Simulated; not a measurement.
The numbers below are computed, except where a source is named.
The protactinium ion Pa4+, 87 electrons, occupied as [Rn] 5f1. Code: a radial shooting solver on a logarithmic mesh with Libxc functionals. Model: Dirac Kohn-Sham, LDA (Slater exchange, Perdew-Wang correlation), spin-unpolarised, spherical densities, finite nucleus; open shells are shared between the two j in proportion to 2j + 1; Fermi nuclear charge, rms radius 5.6995 fm.

Unscreened Slater integrals over Kohn-Sham orbitals (cm^-1). Large and small components are both included.

\begin{tabular}{lr}
integral & value \\ \hline
F0(5f7/2,5f7/2) & 142060 \\
F2(5f7/2,5f7/2) & 71086 \\
F4(5f7/2,5f7/2) & 46301 \\
F6(5f7/2,5f7/2) & 33915 \\
F0(5f7/2,5f5/2) & 143400 \\
F2(5f7/2,5f5/2) & 71741 \\
F4(5f7/2,5f5/2) & 46734 \\
G2(5f7/2,5f5/2) & 71674 \\
G4(5f7/2,5f5/2) & 46698 \\
G6(5f7/2,5f5/2) & 34210 \\
F0(5f7/2,6p3/2) & 119440 \\
F2(5f7/2,6p3/2) & 55615 \\
G2(5f7/2,6p3/2) & 38800 \\
G4(5f7/2,6p3/2) & 28624 \\
F0(5f7/2,6p1/2) & 128670 \\
G4(5f7/2,6p1/2) & 35357 \\
F0(5f5/2,5f5/2) & 144780 \\
F2(5f5/2,5f5/2) & 72452 \\
F4(5f5/2,5f5/2) & 47211 \\
F0(5f5/2,6p3/2) & 120120 \\
F2(5f5/2,6p3/2) & 55338 \\
G2(5f5/2,6p3/2) & 37792 \\
G4(5f5/2,6p3/2) & 28003 \\
F0(5f5/2,6p1/2) & 129550 \\
G2(5f5/2,6p1/2) & 48217 \\
F0(6p3/2,6p3/2) & 108220 \\
F2(6p3/2,6p3/2) & 59632 \\
F0(6p3/2,6p1/2) & 113830 \\
G2(6p3/2,6p1/2) & 59473 \\
F0(6p1/2,6p1/2) & 120940 \\
\end{tabular}

The run behind this took 0.23 s on one thread (processor not recorded).
